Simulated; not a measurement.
Reactions of C₃H₈OSi, SMILES `CC([SiH3])=CO`.

Isolated molecules relaxed with PBE0-D4/def2-TZVP; ΔE leaves out vibrations. CCSD(T)/CBS is the MP2 limit (def2-TZVPP, def2-QZVPP) plus CCSD(T) − MP2 in def2-TZVPP, frozen cores. This one scheme is used for every species. Double bonds are as drawn, so ΔE can hold a change between cis and trans. DFT in def2-TZVPP. Triplets are unrestricted, without spin–orbit coupling. Elements past krypton have def2 core potentials. For Ga, Ge, Sb, Se outer-core shells are correlated without core-valence functions, which leaves a few kJ/mol of doubt a bond. Scalar relativity is left out up to krypton. One conformer a species, not always the lowest.

| reaction | MP2/CBS(def2) (eV) | ωB97X-V (eV) | CCSD(T)/CBS(def2) (eV) |
| --- | --- | --- | --- |
| `C/C([SiH3])=C\O` + H–F → `C/C(F)=C\O` + SiH₄ | 1.14 | 0.77 | 0.98 |
| `C/C([SiH3])=C\O` + `C[O][Zn][O][SiH3]` → `[SiH3][O][Zn][O][SiH3]` + `CC(C)=CO` | -1.90 | -1.76 | -1.84 |
| `C/C([SiH3])=C\O` → `[CH2]` (triplet) + `O/C=C/[SiH3]` | 4.66 | 4.60 | 4.51 |
| `C/C([SiH3])=C\O` + `[NH2][SbH][OH]` → `[OH][SbH][NH][SiH3]` + `C/C=C/O` | -0.59 | -0.57 | -0.59 |
| `C/C([SiH3])=C\O` + `[GeH3][SeH]` → `[SiH3][Se][GeH3]` + `C/C=C/O` | -0.68 | -0.61 | -0.65 |
| `C/C([SiH3])=C\O` + `N[SiH2][GaH2]` → `[SiH3]N[SiH2][GaH2]` + `C/C=C/O` | -0.65 | -0.61 | -0.65 |
| `C/C([SiH3])=C\O` → `CC1OC[SiH2]1` | 0.65 | 0.51 | 0.64 |
| `C/C([SiH3])=C\O` → `CO/C=C/[SiH3]` | 0.45 | 0.36 | 0.40 |
| `C/C([SiH3])=C\O` + `[OH][AlH2]` → `[AlH2][O][SiH3]` + `C/C=C/O` | -1.03 | -1.05 | -1.05 |
| `C/C([SiH3])=C\O` + CH₃NH₂ → `CN[SiH3]` + `C/C=C/O` | -0.39 | -0.41 | -0.39 |

Largest T1 diagnostic: 0.016, for `C[O][Zn][O][SiH3]`.

Wall times of runs on species here (2 to 13 atoms): PBE0-D4/def2-TZVPP single point (22 runs), 0.15 to 5.5 s each on 2 to 4 threads, plus one NVIDIA H100 GPU for 2 of the runs; PBE0-D4/def2-TZVP vibrational analysis (19 runs), 1.2 s to 4 min each on 2 to 4 threads, plus one NVIDIA H100 GPU for 2 of the runs. They ran on various AMD EPYC, Arm Neoverse and Intel Xeon processors (where recorded). Some hosts and some GPUs were shared with other jobs. The program was a development build.
